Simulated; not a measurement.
Results of a calculation; reference values are marked as such.
Ga, 31 electrons, occupied as [Ar] 3d10 4s1.5 4p1 5s0.5 (fractional occupations, a model configuration). Code: a radial shooting solver on a logarithmic mesh with Libxc functionals. Model: Dirac Kohn-Sham, revPBE, spin-unpolarised, spherical densities, point nucleus; open shells are shared between the two j in proportion to 2j + 1.

Spin-orbit splittings of the eigenvalues, e(l+1/2) - e(l-1/2), with zeta = 2 splitting/(2l+1) and mean radii in bohr:

shell  occ.  splitting (eV)  zeta (eV)  <r> j=l-1/2  <r> j=l+1/2
2p        6           27.65      18.43       0.1883       0.1918
3p        6           3.621      2.414       0.6719       0.6826
3d       10          0.4624     0.1850       0.8034       0.8096
4p        1          0.1433    0.09551        3.075        3.130

The calculation behind this took 0.2 s (wall time) on one thread (processor not recorded).
